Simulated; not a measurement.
Consider the ligand exchange at the Sn–C bond: `C=[CH][SnH2][Cl]` + `FCS` → `FC[S][SnH2][Cl]` + `C=C`.

Program: an electronic-structure code. Geometries: PBE0-D4/def2-TZVP. ΔE: electronic, gas phase. CCSD(T)/CBS adds triple-zeta CCSD(T) − MP2 to the extrapolated MP2 energy (def2 sets, frozen cores). This one scheme is used for every species. def2 core potentials past Kr. For Sn outer-core shells are correlated without core-valence functions, which leaves a few kJ/mol of doubt a bond. Each species was taken in one conformer, which may not be the lowest.

```csv
species,CCSD/CBS(def2) energy (Eh)
`C=[CH][SnH2][Cl]`,-752.88700
`FCS`,-537.38487
`FC[S][SnH2][Cl]`,-1211.83410
`C=C`,-78.46635
```

Q: Work out ΔE.

A: ΔE = (-1211.83410) + (-78.46635) − (-752.88700) − (-537.38487) = -0.02858 Eh = -75.0 kJ/mol. CCSD(T)/CBS gives -75.7 kJ/mol.

Largest T1 diagnostic among the species: 0.012.

The D4 term adds −4.7 kJ/mol with B3LYP and −2.7 kJ/mol with PBE0; it sums over pairs of atoms, weighted by their polarisabilities, and B3LYP, whose exchange is more repulsive, gets the larger term.

B3LYP here is the variant with VWN-RPA as its local correlation; programs differ in this.

Wall-clock times of runs on species here (6 to 9 atoms): PBE0-D4/def2-TZVP relaxation (4 runs), 2.9 to 91 s each; PBE0-D4/def2-TZVP vibrational analysis (3 runs), 12 to 77 s each. They ran on 2 to 4 threads of various AMD EPYC, Arm Neoverse and Intel Xeon processors. The hosts were shared with other jobs. The program was a development build.
